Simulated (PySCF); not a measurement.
## How methods differ on the ionisation energy of Bk⁵⁴⁺

Bk⁵⁴⁺ [Kr] 4d7 (4F) → Bk⁵⁵⁺ [Kr] 4d6 (5D), as a difference of total energies. All numbers are calculated (PySCF 2.14, scalar relativity by spin-free X2C-1e, in an uncontracted even-tempered set (18 s from 7.4 bohr⁻², ratio 2.5; 14 p from 9.7 bohr⁻², ratio 2.5; 8 d from 9.7 bohr⁻², ratio 2.5; 4 f from 45 bohr⁻², ratio 2.7; 3 g from 68 bohr⁻², ratio 2.7)). Correlated levels: outer shells: [Ar] 3d10 frozen; virtual orbitals above 40 to 60 times the deepest correlated orbital energy dropped. The calculations carry no spin-orbit coupling.

```
                method  ionisation energy (eV)
                   UHF                  3339.0
                   LDA                  3340.9
                   PBE                  3341.2
                  PBE0                  3341.3
                r2SCAN                  3341.0
    MP2 (outer shells)                  3339.2
SCS-MP2 (outer shells)                  3339.3
```

Spin-orbit coupling is strong in these open shells (close to jj coupling). The scalar numbers leave it out and a first-order estimate fails, so it can dominate the gap to the real levels.

Breit and QED terms and the two-electron picture change are absent.

For comparison: 3315 ± 5 eV (theoretical estimate listed by NIST; NIST Atomic Spectra Database, ionization energies).
